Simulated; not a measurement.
Trial structure: SiHCl, start shape: linear.

```xyz
3

Si     0.0000     0.0000     0.2367
H      0.0000     0.0000     1.6570
Cl     0.0000     0.0000    -1.8938
```
Charge 0, spin multiplicity 1.

Level of theory: frozen-core CCSD(T)/def2-TZVP, restricted.

After 5 energy evaluations the energy has fallen by 0.418 eV and the intended bonds are there, in a shape that is linear. The end point (C∞v): saddle of order 2, 1269i, 1269i cm⁻¹. The lowest imaginary mode moves mainly H2. The symmetry of the start probably held the run here.
Pushed off the saddle, the structure relaxes by a further 3.16 eV and now the bonds are those of the previous point, in a shape that is bent, 96° (now against before: Cl–Si 2.08 against 2.31 Å; H–Si 1.52 against 1.63 Å; sorted bond angles differing by up to 84°). The end point (Cs): minimum.

Final geometry:
Bond lengths (Å): Si1–H2 1.520, Si1–Cl3 2.084; angles (°): H2–Si1–Cl3 95.5.

The log notes that the restricted HF determinant, a minimum among restricted ones, is lowered by spin polarisation, as is common in HF with low-lying triplets, stretched bonds or diradicals. Bonds are judged by distance (1.2 times the sum of covalent radii, 1.32 for bridging hydrogen, 1.5 where pieces are held stiffly; atoms across a flat four-ring of two O, N, S or halogen bridges, and doubly bridged s-block atoms, are not joined).
